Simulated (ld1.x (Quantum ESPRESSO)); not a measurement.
## selenium (Se): ultrasoft pseudisation with PBE, scalar-relativistic reference atom.

| Quantity | Value |
| --- | --- |
| Element | selenium (Se) |
| Generator | ld1.x (Quantum ESPRESSO) 7.5 |
| Type | ultrasoft |
| Functional | PBE |
| Relativity | scalar-relativistic |
| Frozen core | [Ar] |
| Valence charge | 16 |
| Reference configuration | 3d10 4s2 4p4 |
| Partial waves | 4s (bound): rcut 0.90, rcutus 1.20 bohr; 4s channel at 2.6 Ry: rcut 0.90, rcutus 1.20 bohr; 4p (bound): rcut 1.50, rcutus 1.85 bohr; 4p channel at 0.9 Ry: rcut 1.50, rcutus 1.85 bohr; 3d (bound): rcut 0.55, rcutus 0.70 bohr; 3d channel at -0.95 Ry: rcut 0.55, rcutus 0.70 bohr |
| Local potential | all-electron potential smoothed inside 0.70 bohr (lloc = -1) |
| Core correction | Bessel-smoothed model core, default radius (core density twice the valence density) |
| Augmentation charge | built from norm-conserving waves at rcut, not smoothed further |

All-electron outer shells of the reference configuration (PBE, scalar-relativistic, ld1.x):

| shell | level (eV) | outermost node (bohr) | outermost maximum (bohr) |
| --- | --- | --- | --- |
| 3s | -213.51 | 0.24 | 0.50 |
| 3p | -152.98 | 0.21 | 0.50 |
| 3d | -53.12 | – | 0.45 |
| 4s | -17.29 | 0.70 | 1.51 |
| 4p | -6.51 | 0.74 | 1.82 |

Question: Does this generation succeed?

Answer: No. ld1.x (Quantum ESPRESSO) 7.5 stopped with "run_pseudo: Errors in PS-KS equation": the pseudo-atom solver did not find the valence states with the expected number of nodes, which is the usual sign of a ghost state. Before that it printed "Warning: n=1, l=0 expected 0 nodes, found 1".

The calculation behind this lasted 1.1 s of wall time on one thread (processor not recorded).
